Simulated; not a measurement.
Results of a calculation; reference values are marked as such.
All-electron atom: Se+ in [Ar] 3d10 4s2 4p3.

Level of theory: scalar-relativistic Kohn-Sham, BLYP, spin-polarised, spherical densities, point nucleus; open shells are filled with parallel spins first (a radial shooting solver on a logarithmic mesh with Libxc functionals).

Energy parts (eV):
part                       energy
total                  -66125.295
kinetic                 67480.730
electron-nucleus      -159073.575
Hartree                 27862.609
exchange-correlation    -2395.059

Orbitals (lengths in bohr, moments of r in powers of bohr; <r^-3> diverges for s and p1/2; r(90%) holds 90 % of the orbital's charge):
orbital  occ.  eigenvalue (eV)     <r^2>  <r^-3>  r(90%)      <r>
1s up       1        -12518.50  0.002616       -  0.0788  0.04408
1s down     1        -12518.32  0.002616       -  0.0788  0.04408
2s up       1        -1617.686   0.04528       -   0.303   0.1960
2s down     1        -1617.594   0.04528       -   0.303   0.1959
2p up       3        -1424.404   0.03585    1228   0.279   0.1711
2p down     3        -1424.244   0.03585    1228   0.279   0.1711
3s up       1        -223.4330    0.3798       -   0.857   0.5743
3s down     1        -223.2083    0.3795       -   0.856   0.5741
3p up       3        -163.0246    0.4085   174.3   0.903   0.5899
3p down     3        -162.7729    0.4077   174.3   0.902   0.5895
3d up       5         -63.3133    0.5002   19.93    1.05   0.6319
3d down     5         -62.9749    0.4936   20.03    1.04   0.6286
4s up       1         -27.5752     3.458       -    2.58    1.741
4s down     1         -25.2725     3.491       -    2.60    1.745
4p up       3         -16.0664     5.102   13.45    3.18    2.101
4p down     0         -13.8552     5.479   13.01    3.33    2.166

The highest occupied level is 4p up at -16.066 eV. The density falls to 0.001 e/bohr^3 at r = 3.88 bohr. For comparison, the ionisation energy in NIST's Atomic Spectra Database is 21.20 eV (measured). In exact Kohn-Sham theory the highest level is minus the ionisation energy, but local and semilocal functionals leave it too shallow, through self-interaction and a potential that decays too fast; potentials with the right tail come closer. Spin moment in Bohr magnetons: 3.

The calculation behind this took 0.24 s on one thread (processor not recorded).
